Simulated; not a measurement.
Coupled-cluster diagnostics for Ni(bpy)I2 (C10H8I2N2Ni).

Geometry of the singlet (PBE-D4/def2-SVP):

Cartesian coordinates in Å:
```
Ni 0.8704 -1.6994 -1.1340
N -0.8384 -1.1619 -0.4579
C -1.9835 -1.8847 -0.4804
C -3.1525 -1.4637 0.1567
C -3.1588 -0.2428 0.8498
C -1.9783 0.5045 0.8873
C -0.8311 0.0204 0.2368
C 0.4686 0.6873 0.2349
C 0.7124 1.9671 0.7605
C 1.9938 2.5176 0.6677
C 2.9996 1.7623 0.0440
C 2.6974 0.4909 -0.4477
N 1.4613 -0.0542 -0.3528
H -1.9368 -2.8183 -1.0635
H -4.0498 -2.0962 0.0993
H -4.0653 0.1175 1.3576
H -1.9368 1.4584 1.4302
H -0.1061 2.5304 1.2286
H 2.2023 3.5201 1.0687
H 4.0239 2.1470 -0.0628
H 3.4586 -0.1532 -0.9162
I 3.1454 -2.7488 -1.3375
I 0.0039 -3.4004 -2.7694
```

In the def2 sets I takes a core potential; there is no spin–orbit coupling. Correlated methods freeze 25 core orbitals; core or outer-core shells of Ni, I are correlated, in sets that lack core-valence functions. At PBE0-D4/def2-TZVP a triplet of charge 0 lies 0.64 eV below the restricted singlet, each at its own geometry.

(1) Estimate the CCSD(T) correlation energy, the shares of MP2 and (T), T1 and the reference's ⟨S²⟩ for: charge 0, singlet, own geometry in def2-SVP; and the rough time on 2 threads of AMD EPYC 7R13 on a shared host and a share (18 GiB) of an NVIDIA H100 80GB HBM3.

Answers

(1) 
| state | basis | correlation (eV) | MP2 share (%) | (T) share (%) | T1 | ⟨S²⟩ (pure) | wall time | remarks |
| --- | --- | --- | --- | --- | --- | --- | --- | --- |
| charge 0, singlet, own geometry | def2-SVP | -66.067 | 92.5 | 4.7 | 0.033 | 0.00 (0.00) | 73 s | restricted SCF unstable |
Customary marks for T1 are 0.02 (closed shells), 0.045 (open shells) and about 0.05 (3d metals). T1 exceeds 0.02 in 1 of 1 rows and 0.045 in 0; the higher it lies, the less the single-reference result can be trusted.
